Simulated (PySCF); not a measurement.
B(Cl)(Me)(OH) (CH4BClO), SMILES B(Cl)(O)C. Atoms are numbered in the order given.

```xyz
8

B      0.1377    -0.4255     0.0000
Cl    -0.2428     1.3325     0.0000
C     -1.0173    -1.4792     0.0000
H     -1.6655    -1.3385     0.8814
H     -0.6361    -2.5109     0.0000
H     -1.6655    -1.3385    -0.8814
O      1.4324    -0.8005     0.0000
H      2.0509    -0.0571     0.0000
```
Charge 0, spin multiplicity 1.

Geometry: B3LYP-D3(BJ)/def2-SVP. One conformer was computed; it need not be the lowest.

Method: M06-2X/def2-TZVPD run with PySCF.

Mulliken values depend strongly on the basis, most of all with diffuse functions as here. ESP charges are fitted to the potential on shells at 1.4 to 2.0 van der Waals radii. Atomic charges (e):

```json
[
 {"atom": "B1", "meta-Löwdin": "0.37", "IAO": "0.42", "ESP fit": "0.52", "Mulliken": "0.63"},
 {"atom": "Cl2", "meta-Löwdin": "-0.17", "IAO": "-0.16", "ESP fit": "-0.24", "Mulliken": "-0.34"},
 {"atom": "C3", "meta-Löwdin": "-0.47", "IAO": "-0.59", "ESP fit": "-0.57", "Mulliken": "-0.81"},
 {"atom": "H4", "meta-Löwdin": "0.14", "IAO": "0.17", "ESP fit": "0.15", "Mulliken": "0.26"},
 {"atom": "H5", "meta-Löwdin": "0.13", "IAO": "0.16", "ESP fit": "0.17", "Mulliken": "0.21"},
 {"atom": "H6", "meta-Löwdin": "0.14", "IAO": "0.17", "ESP fit": "0.15", "Mulliken": "0.26"},
 {"atom": "O7", "meta-Löwdin": "-0.49", "IAO": "-0.54", "ESP fit": "-0.55", "Mulliken": "-0.56"},
 {"atom": "H8", "meta-Löwdin": "0.36", "IAO": "0.38", "ESP fit": "0.38", "Mulliken": "0.34"}
]
```
